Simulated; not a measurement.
Results at the PBE0-D4/def2-TZVP geometry: HOMO–LUMO gap (PBE/def2-TZVPP) 3.81 eV; LUMO energy (PBE/def2-TZVPP) -1.86 eV; HOMO–LUMO gap (B3LYP/def2-TZVPP) 5.45 eV.

Each molecule was computed in one conformer, which needn't be the lowest.

Q: Which molecule gave them?
A. `C=C/N=C\[SeH]`
B. `BN=CO`
C. `N=C(O)Br`
D. `O[B](O[SiH3])[AlH][F]`

A: A. The others give `O[B](O[SiH3])[AlH][F]`: 3.46, -2.74, 5.10; `BN=CO`: 5.42, -1.12, 7.23; `N=C(O)Br`: 5.46, -1.32, 7.27.

B3LYP here is the variant with VWN-RPA as its local correlation; programs differ in this.

Wall times of runs on species here: PBE0-D4/def2-TZVP vibrational analysis (3 runs), 67 s to 2 min each. They ran on 2 to 4 threads of Arm Neoverse N1 or Arm Neoverse V2 (where recorded). Some shared hosts; development build.
